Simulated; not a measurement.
CdMe(OMe) (C₂H₆CdO). Total charge 0; singlet. Geometry PBE0-D4/def2-SVP, basis def2-TZVP.

```
run  HOMO (eV)  LUMO (eV)
  A      -8.20       0.09
  B      -6.10      -0.77
  C      -6.75      -0.55
  D      -8.21       0.25
  E      -6.53      -0.86
  F      -5.54      -1.05
```

In the def2 sets Cd takes a core potential; there is no spin–orbit coupling. B3LYP takes the VWN-RPA correlation.

Task: The runs used B3LYP, BHLYP, CAM-B3LYP, PBE0, r2SCAN, r2SCANh. Estimate which is which.

Result: A BHLYP (50 % exact exchange); B r2SCANh (10 % exact exchange); C PBE0 (25 % exact exchange); D CAM-B3LYP (range-separated); E B3LYP (20 % exact exchange); F r2SCAN (0 % exact exchange). Exact exchange lowers occupied and raises empty levels; among semilocal functionals meta-GGAs tend to open the gap a little, and such runs are hard to tell apart. The gap grows from 4.49 eV (r2SCAN) to 8.47 eV (CAM-B3LYP).

Cost: 6 timed runs behind this (inputs of 10 atoms) took 3.1 to 4.6 s of wall time each (median 3.4 s), on 4 threads of Intel Xeon at 2.5 GHz. Of these: PBE0-D4/def2-TZVP single point, 4.5 s. The hosts were shared with other jobs. The program was a development build.
